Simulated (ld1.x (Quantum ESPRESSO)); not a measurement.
**beryllium: PAW pseudisation with LDA (PZ), scalar-relativistic reference atom.**

ld1.x (Quantum ESPRESSO) 7.5 was run on this input:

```
&input
   title='Be', zed=4., rel=1, dft='PZ', iswitch=3,
   config='[He] 2s2 2p0 3d-2',
   nld=3, rlderiv=5.15, eminld=-10.0, emaxld=5.0, deld=0.04
 /
 &inputp
   pseudotype=3, lpaw=.true., tm=.true., lloc=-1, rcloc=1.15,
   nlcc=.false.,
   which_augfun='BESSEL', rmatch_augfun=0.55,
   file_pseudopw='Be.UPF', file_wfcaegen='ae.wfc', file_wfcncgen='nc.wfc', file_beta='beta', file_chi='chi', file_wfcusgen='us.wfc'
 /
6
1S  1  0   2.00   0.00  0.75  0.80  0.0
2S  2  0   2.00   0.00  0.75  0.80  0.0
2P  2  1   0.00   0.00  3.60  4.75  0.0
2P  2  1   0.00   2.90  3.60  4.75  0.0
3D  3  2  -2.00  -0.05  3.45  4.40  0.0
3D  3  2  -2.00   2.20  3.45  4.40  0.0
 &test
   configts(1)='1s2 2s2 2p0'
 /
```

Command:

```bash
ld1.x < Be.in > Be.out
```

The program printed (shortened: banner, matrices, multipoles, cross overlaps and the repeated all-electron block are left out):

```
Program LD1 v.7.5
     --------------------------- All-electron run ----------------------------

     Be
     scalar relativistic calculation

     atomic number is  4.00
     dft =PZ   lsd =0 sic =0 latt =0  beta=0.20 tr2=1.0E-14
     Exchange-correlation= PZ
                           (   1   1   0   0   0   0   0)
     mesh =1041 r(mesh) = 100.85720 a.u. xmin = -7.00 dx = 0.01250
     1 Ry =  13.60569312 eV, c = 137.03599908

     n l     nl                  e(Ry)          e(Ha)          e(eV)
     1 0     1S 1( 2.00)        -7.7125        -3.8562      -104.9335
     2 0     2S 1( 2.00)        -0.4121        -0.2060        -5.6064
     2 1     2P 1( 0.00)        -0.1547        -0.0774        -2.1049

     final scf error:  7.2E-15 reached in  16 iterations

     Etot =     -28.897989 Ry,     -14.448994 Ha,    -393.177164 eV

     Ekin =      28.634098 Ry,      14.317049 Ha,     389.586755 eV
     Encl =     -66.736988 Ry,     -33.368494 Ha,    -908.002985 eV
     Eh   =      14.233804 Ry,       7.116902 Ha,     193.660766 eV
     Exc  =      -5.028902 Ry,      -2.514451 Ha,     -68.421700 eV

     normalization and overlap integrals

     s(1S/1S) =  1.000000  <r> =   0.4250  <r2> =    0.2465  r(max) =   0.2695
     s(2S/2S) =  1.000000  <r> =   2.6188  <r2> =    8.2506  r(max) =   2.0415
     s(2P/2P) =  1.000000  <r> =   3.1841  <r2> =   12.9147  r(max) =   2.2846

     ------------------------ End of All-electron run ------------------------

     --------------------- Generating PAW atomic setup --------------------

      Generating local potential from pseudized AE potential:
      Matching radius rcloc =   1.1500

      Local pseudo, rcloc= 1.149 Estimated cut-off energy=    17.63 Ry

      Computing core charge for PAW:
      Integrated core pseudo-charge :   0.00
      Wfc-us  1S rcutus= 0.810  Estimated cut-off energy=    77.68 Ry
      Wfc-us  2S rcutus= 0.810  Estimated cut-off energy=   167.21 Ry
      Wfc-us  2P rcutus= 4.776  Estimated cut-off energy=     3.54 Ry
      Wfc-us  2P rcutus= 4.776  Estimated cut-off energy=     4.27 Ry
      Wfc-us  3D rcutus= 4.431  Estimated cut-off energy=     5.18 Ry
      Wfc-us  3D rcutus= 4.431  Estimated cut-off energy=     6.10 Ry

     Required augmentation: BESSEL   radius:    0.550000
     Suggested rho cutoff for augmentation: 320.73 Ry

     Estimated PAW energy =  -28.897989 Ryd

     ------------------- End of pseudopotential generation -------------------

     Computing logarithmic derivative in   5.18088

       Warning: n=1, l=0 expected 0 nodes, found 1
       Setting wfc to zero for this iteration
       (This warning will only be printed once per wavefunction)

     Computing logarithmic derivative in   5.18088
     Computing the partial wave expansion
     R is outside the sphere for l=    0 j= 0.00
     R is outside the sphere for l=    0 j= 0.00
     R is outside the sphere for l=    1 j= 0.00
     R is outside the sphere for l=    1 j= 0.00
     R is outside the sphere for l=    2 j= 0.00
     R is outside the sphere for l=    2 j= 0.00

     ---------------------- Testing the pseudopotential ----------------------

     Be
     scalar relativistic calculation

     atomic number is  4.00   valence charge is  4.00
     dft = SLA  PZ   NOGX NOGC   lsd =0 sic =0 latt =0  beta=0.20 tr2=1.0E-14
     mesh =1041 r(mesh) = 100.85720 xmin = -7.00 dx = 0.01250

     n l     nl             e AE (Ry)        e PS (Ry)    De AE-PS (Ry)
     1 0     1S   1( 2.00)       -7.71247       -7.71238       -0.00009
     2 0     2S   1( 2.00)       -0.41206       -0.41206       -0.00001
     2 1     2P   1( 0.00)       -0.15470       -0.15477        0.00007

     eps = 6.8E-18  iter =  6

     Etot =     -28.897989 Ry,     -14.448994 Ha,    -393.177164 eV
     Etotps =   -28.897977 Ry,     -14.448988 Ha,    -393.177005 eV

     Ekin =      28.634885 Ry,      14.317443 Ha,     389.597464 eV
     Encl =     -66.737893 Ry,     -33.368947 Ha,    -908.015295 eV
     Ehrt =      14.234005 Ry,       7.117002 Ha,     193.663499 eV
     Ecxc =      -5.028974 Ry,      -2.514487 Ha,     -68.422674 eV

     ---------------------- End of pseudopotential test ----------------------
```

Note: ghost state, extra bound levels that the all-electron valence spectrum of the same l lacks: p at -7.5 eV. A true bound ghost makes a file unfit for plane-wave use.

Generation and configuration tests took about 0.64 s on one core of a shared server CPU.

Transferability test of the new file with ld1.x, input:

```
&input
   title='Be', zed=4., rel=1, dft='PZ', iswitch=2,
   config='[He] 2s2 2p0 3d-2'
 /
 &test
   file_pseudo='Be.UPF', nconf=10,
   configts(1)='1s2 2s2 2p0',
   configts(2)='1s2 2s1 2p0',
   configts(3)='1s2 2s0 2p0',
   configts(4)='1s2 2s1.5 2p0',
   configts(5)='1s2 2s0 2p2',
   configts(6)='1s2 2s0 2p1',
   configts(7)='1s2 2s1 2p1',
   configts(8)='1s1 2s2 2p0',
   configts(9)='1s2 2s1 2p0', lsdts(9)=1,
   configts(10)='1s2 2s1.5 2p0', lsdts(10)=1
 /
```

```bash
ld1.x < Be.test.in > Be.test.out
```

Pseudopotential blocks of its output, shortened (energy terms left out; the distinct warnings before each block abridged to one line each):

```
     Warning: n=1, l=0 expected 0 nodes, found 1
     ---------------------- Testing the pseudopotential ----------------------

     n l     nl             e AE (Ry)        e PS (Ry)    De AE-PS (Ry)
     1 0     1S   1( 2.00)       -7.71247       -7.71238       -0.00009
     2 0     2S   1( 2.00)       -0.41206       -0.41206       -0.00001
     2 1     2P   1( 0.00)       -0.15470       -0.15477        0.00007

     eps = 7.3E-18  iter =  6

     Etot =     -28.897989 Ry,     -14.448994 Ha,    -393.177164 eV
     Etotps =   -28.897977 Ry,     -14.448988 Ha,    -393.177005 eV

     ---------------------- End of pseudopotential test ----------------------

          ---------------------- Testing the pseudopotential ----------------------

     n l     nl             e AE (Ry)        e PS (Ry)    De AE-PS (Ry)
     1 0     1S   1( 2.00)       -8.55616       -8.55625        0.00009
     2 0     2S   1( 1.00)       -1.00307       -1.00307       -0.00000
     2 1     2P   1( 0.00)       -0.72203       -0.56240       -0.15964  !

     eps = 7.4E-16  iter =  7

     Etot =     -28.198300 Ry,     -14.099150 Ha,    -383.657415 eV
     Etotps =   -28.198288 Ry,     -14.099144 Ha,    -383.657258 eV
     dEtot_ae =       0.699689 Ry
     dEtot_ps =       0.699689 Ry,   Delta E=       0.000000 Ry

     ---------------------- End of pseudopotential test ----------------------

          Warning: n=2, l=1 expected 0 nodes, found 1
     ---------------------- Testing the pseudopotential ----------------------

     n l     nl             e AE (Ry)        e PS (Ry)    De AE-PS (Ry)
     1 0     1S   1( 2.00)       -9.61319       -9.61357        0.00038
     2 0     2S   1( 0.00)       -1.49557       -1.49557        0.00000
     2 1     2P   1( 0.00)       -1.24185       -1.01775       -0.22410  !

     eps = 4.6E-15  iter =  7

     Etot =     -26.891599 Ry,     -13.445800 Ha,    -365.878846 eV
     Etotps =   -26.891579 Ry,     -13.445790 Ha,    -365.878573 eV
     dEtot_ae =       2.006389 Ry
     dEtot_ps =       2.006398 Ry,   Delta E=      -0.000008 Ry

     ---------------------- End of pseudopotential test ----------------------

          ---------------------- Testing the pseudopotential ----------------------

     n l     nl             e AE (Ry)        e PS (Ry)    De AE-PS (Ry)
     1 0     1S   1( 2.00)       -8.10437       -8.10435       -0.00002
     2 0     2S   1( 1.50)       -0.69572       -0.69572       -0.00001
     2 1     2P   1( 0.00)       -0.42180       -0.37935       -0.04245  !

     eps = 3.9E-16  iter =  6

     Etot =     -28.622251 Ry,     -14.311126 Ha,    -389.425569 eV
     Etotps =   -28.622240 Ry,     -14.311120 Ha,    -389.425419 eV
     dEtot_ae =       0.275737 Ry
     dEtot_ps =       0.275736 Ry,   Delta E=       0.000001 Ry

     ---------------------- End of pseudopotential test ----------------------
```

The test run then stopped with an error in new_paw_hamiltonian: “negative rho”.
